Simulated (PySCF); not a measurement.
**Steps of a relaxation of [Lr(CO)]3+**

[Lr(CO)]3+ (singlet). PySCF 2.14.0, RKS PBE0, Lr Stuttgart RSC 1997 with ECP60, C def2-SVP, O def2-SVP; non-relativistic Hamiltonian with scalar-relativistic core potentials where named; density fitting; no spin-orbit coupling. Origin of the start: template. Columns: position (Å) and force (eV/Å). Energies are counted from the last step; some of the 6 steps are shown. Forces carry noise of the integration grid, about 0.01 to 0.03 eV/Å.

Run from Python with OMP_NUM_THREADS=2. Where DIIS fails, smearing, a level shift and second-order steps follow.
It took 36 s on 2 threads of Arm Neoverse V1, with other jobs on the host, from the converged density of the start.

```xyz
3
step 0  E = 0.198 eV
Lr    0.0000    0.0000   -0.2884     0.00    0.00   -1.39
C     0.0000    0.0000    2.0429     0.00    0.00    6.41
O     0.0000    0.0000    3.1929     0.00    0.00   -5.02
```

```xyz
3
step 2  E = 0.028 eV
Lr    0.0000    0.0000   -0.3187     0.00    0.00   -0.70
C     0.0000    0.0000    2.0764     0.00    0.00    1.16
O     0.0000    0.0000    3.1898     0.00    0.00   -0.46
```

```xyz
3
step 3  E = 0.006 eV
Lr    0.0000    0.0000   -0.3473     0.00    0.00   -0.30
C     0.0000    0.0000    2.0919     0.00    0.00    0.41
O     0.0000    0.0000    3.2029     0.00    0.00   -0.11
```

**Question.** Where does the relaxation end?

**Answer.** It converges at step 5 in C∞v:
```xyz
3
step 5  E = 0
Lr    0.0000    0.0000   -0.3723
C     0.0000    0.0000    2.1048
O     0.0000    0.0000    3.2150
```

**Question.** How did the contacts change?

**Answer.** 
```csv
contact,start (Å),end (Å)
Lr1–C2 (CO),2.331,2.477
```


No other spin state of this charge was computed.
